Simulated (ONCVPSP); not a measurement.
# PBE ONCV dataset for Cs (Z = 55), scalar-relativistic all-electron reference.

Cs, optimised norm-conserving Vanderbilt (ONCV), made with ONCVPSP 4.0.1 (PBE, scalar-relativistic). Core [Kr] 4d10, reference 5s2 5p6 6s1. Waves: 5s+6s: rc 3.00 bohr, ncon 4, nbas 9, qcut 3.3 1/bohr, 2 projectors; 5p: rc 3.45 bohr, ncon 3, nbas 7, qcut 3.9 1/bohr, 3 projectors, debl 3.7 Ha; d scattering state at 0.37 Ha: rc 2.95 bohr, ncon 4, nbas 6, qcut 3.6 1/bohr, 2 projectors, debl 3.1 Ha. Local part: polynomial inside 2.20 bohr (lpopt 2, dvloc0 0 Ha). Core correction: none.

All-electron outer shells of the reference configuration (PBE, scalar-relativistic, ld1.x):

```
shell  level (eV)  outermost node (bohr)  outermost maximum (bohr)
   5s      -26.73                   0.82                      1.54
   5p      -13.52                   0.89                      1.79
   6s       -2.09                   2.11                      4.80
```

(1) Does the generator finish with these settings?

Results:

(1) No. ONCVPSP 4.0.1 stopped with "test_data: must have ncon+3 <= nbas <= ncon+5, l= 2": the input breaks a rule of the program on the basis size: nbas must lie between ncon + 3 and ncon + 5.

Run time: the ONCVPSP run behind this lasted 0.01 s of wall time on one thread (processor not recorded).
